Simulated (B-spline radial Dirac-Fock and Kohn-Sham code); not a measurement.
Scattering functions of Tm³⁶⁺

System: Tm³⁶⁺, [Ar] 3d10 4s2 4p3.

Model: configuration-average Dirac-Fock orbitals. Program: a B-spline atomic structure program. f₀ is the Fourier transform of the spherical electron density, S the Waller-Hartree incoherent function, and s = sin θ/λ. The electron scattering factor follows from the Mott-Bethe formula f_e = 0.023934 Å⁻¹·(Z − f₀)/s².

```
s (Å⁻¹)      f₀       S  f_e (Å)
      0  33.000   0.000        –
   0.04  32.976   0.026  538.880
   0.05  32.962   0.040  345.015
   0.06  32.945   0.058  239.705
   0.08  32.903   0.102  134.993
    0.1  32.848   0.160   86.526
   0.13  32.744   0.268   51.346
   0.16  32.614   0.403   34.018
    0.2  32.400   0.622   21.899
   0.25  32.073   0.955   14.141
   0.32  31.508   1.515    8.763
    0.4  30.727   2.265    5.725
    0.5  29.584   3.312    3.773
   0.63  27.901   4.761    2.478
   0.79  25.673   6.536    1.662
   0.99  22.889   8.604    1.126
   1.24  19.711  10.898    0.767
   1.56  16.318  13.446    0.518
   1.96  12.967  16.158    0.349
   2.46   9.772  18.991    0.234
   3.09   7.108  21.871    0.155
   3.88   5.433  24.571    0.101
   4.87   4.428  26.900    0.065
```

f₀ starts at the number of electrons, 33, and has fallen to half at s ≈ 1.54 Å⁻¹. The sum of ⟨r²⟩ over the electrons is 2.072 bohr². For an ion f_e diverges as s goes to zero, because of the net charge.

Values without a named source are computed, but for edge energies of neutral atoms, which are taken from tables.
